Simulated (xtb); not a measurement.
[CH2=CHSn(O)HCO2]6 drum (charge 0, multiplicity 1), xtb 6.7.1 with GFN2-xTB. Convergence was not reached.

```
xtb start.xyz --ohess tight --gfn 2 --chrg 0 --uhf 0 --iterations 400

# start.xyz
66

Sn     2.458100    -0.014400     1.054000
O      1.058500     1.604400     1.047700
Sn    -1.026500     1.997200     1.041200
O     -1.670000     0.013400     1.046300
Sn    -1.009100    -1.983900     1.039300
O      1.060300    -1.581900     1.047400
O      1.996300     0.009100    -1.049900
Sn     1.305200     2.005000    -1.055200
O     -0.782600     1.614400    -1.030800
Sn    -2.157000     0.008700    -1.040100
O     -0.789600    -1.589600    -1.041300
Sn     1.295500    -1.976300    -1.043500
O      4.116200     1.378000     0.746100
O      3.301300     2.802000    -0.749100
C      4.229100     2.362800     0.000100
H      5.168300     2.927600     0.007300
O      0.970100     4.167100    -0.758100
O     -0.694000     4.161800     0.761600
C      0.139600     4.728100     0.002100
H      0.116800     5.822800     0.004700
O     -3.050900     2.799900     0.746100
O     -3.853400     1.347500    -0.765200
C     -3.943000     2.385100    -0.021700
H     -4.890400     2.916800    -0.006300
O     -3.845100    -1.357500    -0.752500
O     -3.045000    -2.762900     0.755500
C     -3.953800    -2.368500     0.016700
H     -4.877900    -2.883700     0.011200
O     -0.681200    -4.140100     0.747700
O      0.960200    -4.120000    -0.770700
C      0.135800    -4.716900     0.002100
H      0.147500    -5.806200    -0.017500
O      3.318000    -2.764900    -0.748500
O      4.146600    -1.348700     0.758700
C      4.231100    -2.343100    -0.008100
H      5.170200    -2.892400     0.005300
C      3.322300     0.036600     3.025500
C      2.684800    -0.099600     4.174800
H      4.395500     0.099800     2.980500
H      1.599500    -0.153800     4.226500
H      3.207100    -0.077600     5.117400
C     -1.441000     2.784100     3.008500
C     -2.655500     2.923500     3.567900
H     -0.559100     3.048300     3.571800
H     -3.578200     2.657700     3.034100
H     -2.766800     3.316200     4.551200
C     -1.442600    -2.748400     3.001200
C     -2.651400    -3.043800     3.483700
H     -0.578400    -2.868300     3.628500
H     -3.557700    -2.963000     2.894400
H     -2.763900    -3.446700     4.499700
C      1.715600     2.759000    -3.009700
C      1.401900     3.969300    -3.494600
H      2.264700     2.072400    -3.646200
H      0.870900     4.718900    -2.888200
H      1.699800     4.238900    -4.490100
C     -3.041400     0.012500    -3.002400
C     -2.375500    -0.068800    -4.176900
H     -4.102000     0.091600    -3.005000
H     -1.296300    -0.170000    -4.218200
H     -2.923200    -0.047900    -5.117600
C      1.727000    -2.739700    -3.003500
C      1.254300    -3.869600    -3.550800
H      2.422200    -2.120600    -3.572500
H      0.575300    -4.545800    -3.026500
H      1.537200    -4.166000    -4.545700
```

The last lines of the output:

```
       113        2.0000           -0.4002887             -10.8924
       114        2.0000           -0.3985448             -10.8450 (HOMO)
       115                         -0.3178293              -8.6486 (LUMO)
       116                         -0.3095147              -8.4223
       117                         -0.2836740              -7.7192
       118                         -0.2828983              -7.6981
       119                         -0.2791617              -7.5964
       ...                                ...                  ...
       222                          1.8004336              48.9923
      -------------------------------------------------------------
                  HL-Gap            0.0807155 Eh            2.1964 eV
             Fermi-level           -0.3581870 Eh           -9.7468 eV


         :::::::::::::::::::::::::::::::::::::::::::::::::::::
         ::                     SUMMARY                     ::
         :::::::::::::::::::::::::::::::::::::::::::::::::::::
         :: total energy            -136.396966906102 Eh    ::
         :: gradient norm              0.244471189374 Eh/a0 ::
         :: HOMO-LUMO gap              2.196381161549 eV    ::
         ::.................................................::
         :: SCC energy              -137.437662892252 Eh    ::
         :: -> isotropic ES            0.512307613634 Eh    ::
         :: -> anisotropic ES         -0.130968845354 Eh    ::
         :: -> anisotropic XC          0.038400619257 Eh    ::
         :: -> dispersion             -0.117850570207 Eh    ::
         :: repulsion energy           1.040695986150 Eh    ::
         :: add. restraining           0.000000000000 Eh    ::
         :: total charge              -0.000000000000 e     ::
         :::::::::::::::::::::::::::::::::::::::::::::::::::::

last geometry written to: xtblast.xyz

########################################################################
[ERROR] Program stopped due to fatal error
-7- Geometry optimization failed
-6- xtb_geoopt: Trying to recover from failed geometry optimization
-5- xtb_geoopt: Geometry optimization did not converge
-4- optimizer_ancopt: Could not relax/optimize structure
-3- optimizer_relax: SCF not converged, aborting...
-2- xtb_calculator_singlepoint: Electronic structure method terminated
-1- scf: Self consistent charge iterator did not converge
########################################################################
```
